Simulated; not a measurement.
A made-up structure of C₂H₅BN (charge +1), closed shell:

N1  (0.076, 0.282, -0.176)
C2  (-0.288, 1.345, -0.824)
B3  (0.814, -0.977, -0.088)
C4  (-0.425, -0.538, 0.808)
H5  (0.262, 1.675, -1.668)
H6  (-1.131, 1.919, -0.533)
H7  (1.638, -1.803, -0.238)
H8  (-1.306, -0.595, 1.440)
H9  (0.346, -1.265, 1.253)
(Å)

It is relaxed with PBE-D4/def2-SVP and then PBE0-D4/def2-TZVP. Atoms count as bonded within 1.22 times the sum of their covalent radii (H–H: 0.88 Å). The end point is not checked to be a true minimum.

(1) Does its bonding change? (Judge from chemistry; the calculation decides.)

## Answers

(1) Computed: No: no bond forms or breaks.

Where it ends: The first stage lowers the energy by 1.31 eV in 15 steps. It ends as C₂H₅BN ([CH2][N]1[BH][CH2]1), total charge +1:
```xyz
9
angstrom
N 0.0595 0.1692 -0.2335
C -0.2118 1.2913 -0.7561
B 0.7101 -1.1356 -0.1498
C -0.2452 -0.6710 0.9408
H 0.2533 1.5602 -1.7024
H -0.9004 1.9776 -0.2662
H 1.4614 -1.8240 -0.7359
H -1.2707 -1.0393 0.9867
H 0.1303 -0.2849 1.8892
```

Labels in which every atom is bracketed show which atoms are joined, not bond orders.

For scale, one of the runs: PBE0-D4/def2-TZVP relaxation, 154 basis functions, launched by `dft run in.yaml --threads 2 --pin off --events-out ev --progress --plain --max-ram 4352MiB`. The run took about 22 s on 2 CPU threads of an Arm Neoverse V2 (shared host).
